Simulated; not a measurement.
Geometry optimisation, DFT r2SCAN, scalar-relativistic, plane waves, PAW.

The input (input.yaml):

```yaml
crystal:
  lattice:
    - [6.626705, 0.0, 0.0]
    - [0.0, 6.626705, 0.0]
    - [0.0, 0.0, 6.626705]
  atoms:
    - { symbol: O, position: [0.6533761, 0.489061, 0.5132239] }
    - { symbol: H, position: [0.7865596, 0.4641032, 0.4584311] }
    - { symbol: H, position: [0.5665646, 0.3990872, 0.4375174] }
    - { symbol: O, position: [0.616669, 0.0618424, 0.585276] }
    - { symbol: H, position: [0.5695165, 0.1436552, 0.4737129] }
    - { symbol: H, position: [0.5003316, -0.0188331, 0.6216091] }
    - { symbol: O, position: [0.4549533, 0.994873, 0.0860603] }
    - { symbol: H, position: [0.5395192, 0.8774357, 0.1065566] }
    - { symbol: H, position: [0.3188237, 0.9424528, 0.0952182] }
    - { symbol: O, position: [0.7569419, 0.4239714, 0.9582624] }
    - { symbol: H, position: [0.7932158, 0.5366103, 1.0440509] }
    - { symbol: H, position: [0.7522886, 0.4817717, 0.8240965] }
    - { symbol: O, position: [0.1546253, 0.5225958, 0.5267037] }
    - { symbol: H, position: [0.0635421, 0.4595144, 0.6220325] }
    - { symbol: H, position: [0.0778468, 0.5275865, 0.4024333] }
    - { symbol: O, position: [0.0377705, 0.1598858, 0.5868626] }
    - { symbol: H, position: [-0.0845367, 0.0814088, 0.6025246] }
    - { symbol: H, position: [0.1338204, 0.0649058, 0.5310396] }
    - { symbol: O, position: [0.2871468, 0.7481436, 0.8465579] }
    - { symbol: H, position: [0.1632513, 0.8131097, 0.8888937] }
    - { symbol: H, position: [0.3380308, 0.6860415, 0.9686937] }
    - { symbol: O, position: [0.1981208, 0.2535031, 0.0933181] }
    - { symbol: H, position: [0.11109, 0.314078, 0.1939129] }
    - { symbol: H, position: [0.2609295, 0.3678535, 0.0274238] }
    - { symbol: Cl, position: [0.8764741, 0.9169582, 0.2419473] }
    - { symbol: H, position: [0.9986155, 0.9984724, 0.1164659] }
basis:
  ecutwfc: 500.0
kpoints:
  mp_grid: { grid: [1, 1, 1] }
hamiltonian:
  xc: r2scan
scf:
  occupations: { method: fermi_dirac, width: 0.05 }
  lower_state_search: "off"
relax:
  f_tol: 0.3
  max_steps: 15
  adjacent_minimum: "off"
```

Launched with:

```bash
$ dft run input.yaml --threads 1 --pin off --max-ram 3072MiB --backend cpu --events-out ev --progress --plain --runs-dir out
```

**Question.** Where does it end, and by what steps?

**Answer.** It did not converge within its limit. Limits of this set-up: coarse k mesh. After 14 steps the energy has fallen by 4.504 eV; H2 moved furthest, 1.68 Å. Parted: Cl25–H26 (1.28 → 1.70 Å). Joined: O22–H26 (2.15 → 1.16 Å).

| step | energy less start (eV) | largest force component (eV/Å) | accepted |
| --- | --- | --- | --- |
| 0 | 0.0000 | 0.939 | yes |
| 1 | -0.8193 | 1.305 | yes |
| 2 | -1.2799 | 1.313 | yes |
| 3 | -1.6822 | 1.784 | yes |
| 4 | -2.0998 | 1.516 | yes |
| 5 | -2.4300 | 1.639 | yes |
| 6 | -2.7328 | 2.240 | yes |
| 7 | -3.0689 | 1.687 | yes |
| 8 | -3.3534 | 2.095 | yes |
| 9 | -3.5836 | 1.568 | yes |
| 10 | -3.7771 | 1.157 | yes |
| 11 | -3.9274 | 0.821 | yes |
| 12 | -4.0950 | 0.662 | yes |
| 13 | -4.2711 | 0.756 | yes |
| 14 | -4.5038 | 1.240 | yes |

```xyz
26
Lattice="6.6267 0.0000 0.0000 0.0000 6.6267 0.0000 0.0000 0.0000 6.6267" Properties=species:S:1:pos:R:3
O 4.309 3.053 3.591
H 4.018 2.123 3.731
H 3.488 3.559 3.649
O 4.163 0.323 4.070
H 3.781 0.111 3.197
H 3.611 -0.176 4.705
O 3.088 6.692 1.519
H 3.974 6.652 1.126
H 2.596 7.366 1.030
O 5.798 3.021 5.881
H 5.813 3.904 6.275
H 5.269 3.101 5.057
O 0.736 2.861 2.710
H 0.530 2.183 3.391
H -0.028 3.451 2.709
O 0.282 0.530 4.158
H -0.697 0.422 4.205
H 0.505 -0.008 3.382
O 2.390 5.378 5.484
H 1.535 5.826 5.374
H 2.468 5.326 6.450
O 0.829 1.533 0.515
H 0.780 2.070 1.385
H 0.238 2.046 -0.123
Cl 6.038 5.715 0.999
H 6.888 7.162 0.701
```

Run time: 2.6 min on 1 thread of Intel(R) Xeon(R) 6975P-C (Granite Rapids), with other jobs on the host, peak memory 0.9 GiB.
